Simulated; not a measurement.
Molecular dynamics of BClH3NO

The input (input.yaml):

```yaml
crystal:
  periodic: [false, false, false]
  atoms:
    - { symbol: B, position_ang: [0.055478, 0.001251, -0.032026] }
    - { symbol: O, position_ang: [-0.009864, -0.455515, 1.261979] }
    - { symbol: H, position_ang: [-0.858555, -0.441956, 1.725389] }
    - { symbol: "N", position_ang: [1.256519, -0.00032, -0.736191] }
    - { symbol: H, position_ang: [2.103001, -0.338462, -0.306232] }
    - { symbol: H, position_ang: [1.341951, 0.326035, -1.683537] }
    - { symbol: Cl, position_ang: [-1.46393, 0.627566, -0.857282] }
basis:
  gaussian: { orbitals: "6-31G" }
hamiltonian:
  xc: pbe0
  dispersion: d4
md:
  timestep: 0.5
  n_steps: 500
  ensemble: nvt_langevin
  temperature: 200.0
  initial_velocities: maxwell_boltzmann
  seed: 580946
  friction: 0.001
```

Run as:

```bash
$ dft run input.yaml --threads 1 --pin off --max-ram 2048MiB --backend cpu --events-out ev --progress --plain --runs-dir out
```

It starts from a relaxed structure.

Output, in part (step lines, the closing report, with atoms numbered from 0):

```
md step     0: t =     0.00 fs  T =   171.4 K  F+E_penalty+E_count = -16777.63133421 eV  E_kin = 0.155112 eV  (23 SCF iters)
md step     1: t =     0.50 fs  T =   161.2 K  F+E_penalty+E_count = -16777.62712359 eV  E_kin = 0.145819 eV  (32 SCF iters)
md step     2: t =     1.00 fs  T =   146.5 K  F+E_penalty+E_count = -16777.61544711 eV  E_kin = 0.132559 eV  (32 SCF iters)
md step     3: t =     1.50 fs  T =   126.1 K  F+E_penalty+E_count = -16777.59993245 eV  E_kin = 0.114083 eV  (30 SCF iters)
md step     4: t =     2.00 fs  T =   107.2 K  F+E_penalty+E_count = -16777.58570727 eV  E_kin = 0.097025 eV  (24 SCF iters)
md step     5: t =     2.50 fs  T =    95.7 K  F+E_penalty+E_count = -16777.57573332 eV  E_kin = 0.086634 eV  (24 SCF iters)
md step     6: t =     3.00 fs  T =    88.8 K  F+E_penalty+E_count = -16777.57015802 eV  E_kin = 0.080330 eV  (23 SCF iters)
md step     7: t =     3.50 fs  T =    86.2 K  F+E_penalty+E_count = -16777.56702939 eV  E_kin = 0.078028 eV  (23 SCF iters)
[... lines left out ...]
md step   497: t =   248.50 fs  T =   111.3 K  F+E_penalty+E_count = -16777.56981869 eV  E_kin = 0.100740 eV  (23 SCF iters)
md step   498: t =   249.00 fs  T =   127.3 K  F+E_penalty+E_count = -16777.58360827 eV  E_kin = 0.115189 eV  (31 SCF iters)
md step   499: t =   249.50 fs  T =   135.9 K  F+E_penalty+E_count = -16777.59463455 eV  E_kin = 0.122996 eV  (31 SCF iters)
md step   500: t =   250.00 fs  T =   136.6 K  F+E_penalty+E_count = -16777.59847981 eV  E_kin = 0.123590 eV  (24 SCF iters)
Total energy: -16777.59849672 eV, -616.5653724897 hartree
Atom 0 at    -0.034821     0.171695     0.093698 Å, force    -0.311177     0.309847    -0.199520 eV/Å
Atom 1 at     0.063441    -0.331809     1.350907 Å, force     0.453694    -0.260801     0.231960 eV/Å
Atom 2 at    -0.731538    -0.472318     1.863036 Å, force    -0.447449    -0.095637     0.358337 eV/Å
Atom 3 at     1.073500     0.365377    -0.702862 Å, force     0.992931     0.196196    -0.235727 eV/Å
Atom 4 at     2.008847     0.162997    -0.379698 Å, force    -0.159334    -0.161296     0.163426 eV/Å
Atom 5 at     1.064158     0.836919    -1.586596 Å, force    -0.278125     0.010738    -0.245862 eV/Å
Atom 6 at    -1.664868     0.687965    -0.558877 Å, force    -0.250540     0.000953    -0.072614 eV/Å
Dipole moment:     0.355395    -0.031372     0.041469 e Å
```

The steps, from the saved trajectory:

```csv
time (fs),T (K),potential energy less start (eV)
0,171,0.000
8,69,0.082
16,41,0.116
24,107,0.061
32,118,0.048
40,76,0.086
48,56,0.098
56,131,0.029
64,92,0.058
72,53,0.098
80,77,0.067
88,112,0.038
96,88,0.059
104,58,0.088
112,66,0.073
120,123,0.038
128,93,0.071
136,83,0.074
144,100,0.057
152,64,0.082
160,90,0.063
168,99,0.056
176,104,0.059
184,93,0.081
192,86,0.088
200,102,0.067
208,98,0.068
216,85,0.082
224,78,0.092
232,108,0.062
240,106,0.060
248,99,0.073
```

The run went to its last step. The mean temperature of the second half is 54 % below the set value. A run of 0.25 ps of so small a system gives no equilibrium averages. Limits of this set-up: no polarisation functions.

The same pairs are bonded in the first frame and the last. Pairs count as bonded within 1.25 times the sum of covalent radii (0.12 Å more for H–H).

Last frame:

```xyz
7
Properties=species:S:1:pos:R:3
B -0.035 0.172 0.094
O 0.063 -0.332 1.351
H -0.732 -0.472 1.863
N 1.073 0.365 -0.703
H 2.009 0.163 -0.380
H 1.064 0.837 -1.587
Cl -1.665 0.688 -0.559
```

Run time: 12 min on 1 thread of Arm Neoverse V2, with other jobs on the host, peak memory 0.11 GiB.
